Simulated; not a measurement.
Reactions of CH6FGeN, SMILES `N[CH](F)[GeH3]`.

Program: an electronic-structure code. Geometries: PBE0-D4/def2-TZVP. ΔE: electronic, gas phase. CCSD(T)/CBS is the MP2 limit (def2-TZVPP, def2-QZVPP) plus CCSD(T) − MP2 in def2-TZVPP, frozen cores. This one scheme is used for every species. Functionals use def2-TZVPP. B3LYP here is the variant with VWN-RPA as its local correlation; programs differ in this. def2 core potentials past Kr. For Ge, I, In, Se outer-core shells are correlated without core-valence functions, which leaves a few kJ/mol of doubt a bond. Scalar relativity is left out up to krypton. Each species was taken in one conformer, which may not be the lowest.

```json
{"reaction": "`N[CH](F)[GeH3]` + NH₃ → `[NH2][GeH3]` + `NCF`", "CCSD(T)/CBS(def2) (eV)": "-0.29"}
{"reaction": "`N[CH](F)[GeH3]` + HI → `[GeH3][I]` + `NCF`", "CCSD(T)/CBS(def2) (eV)": "-1.20"}
{"reaction": "`N[CH](F)[GeH3]` + `C[NH][InH2]` → `C[N]([GeH3])[InH2]` + `NCF`", "CCSD(T)/CBS(def2) (eV)": "?"}
{"reaction": "`N[CH](F)[GeH3]` + H₂O → `N[CH](O)[GeH3]` + H–F", "CCSD(T)/CBS(def2) (eV)": "?"}
{"reaction": "`N[CH](F)[GeH3]` + `C1O[SiH2]O1` → `[GeH3][CH]1O[SiH2]O1` + `NCF`", "CCSD(T)/CBS(def2) (eV)": "-0.04"}
{"reaction": "`N[CH](F)[GeH3]` + H₂Se → `NC(F)[SeH]` + GeH₄", "CCSD(T)/CBS(def2) (eV)": "0.26"}
{"reaction": "`N[CH](F)[GeH3]` + `CBS` → `CB(S)C(N)F` + GeH₄", "CCSD(T)/CBS(def2) (eV)": "-0.29"}
{"reaction": "`N[CH](F)[GeH3]` + `C=N` → `C=N[CH](F)[GeH3]` + NH₃", "CCSD(T)/CBS(def2) (eV)": "0.00"}
{"reaction": "`N[CH](F)[GeH3]` + H₂ → `F[CH2][GeH3]` + NH₃", "CCSD(T)/CBS(def2) (eV)": "?"}
{"reaction": "`N[CH](F)[GeH3]` + `NB(O)F` → `OB(F)[NH][GeH3]` + `NCF`", "CCSD(T)/CBS(def2) (eV)": "-0.49"}
```

(1) Fill in the missing values. (An estimate is asked.)

Largest T1 diagnostic: 0.016, for `C[NH][InH2]`.

## Answers

(1) The program gave: `N[CH](F)[GeH3]` + `C[NH][InH2]` → `C[N]([GeH3])[InH2]` + `NCF`: -0.48 eV; `N[CH](F)[GeH3]` + H₂O → `N[CH](O)[GeH3]` + H–F: +0.32 eV; `N[CH](F)[GeH3]` + H₂ → `F[CH2][GeH3]` + NH₃: -0.55 eV.

Wall times of runs on species here (2 to 13 atoms): PBE0-D4/def2-TZVPP single point (24 runs), 0.05 to 7.5 s each on 2 to 4 threads, plus one NVIDIA H100 GPU for 2 of the runs; PBE0-D4/def2-TZVP vibrational analysis (18 runs), 0.15 s to 2.2 min each on 2 to 4 threads, plus one NVIDIA H100 GPU for one of the runs. They ran on various AMD EPYC, Arm Neoverse and Intel Xeon processors (where recorded). Some hosts and some GPUs were shared, so the times are rough. The program was a development build.
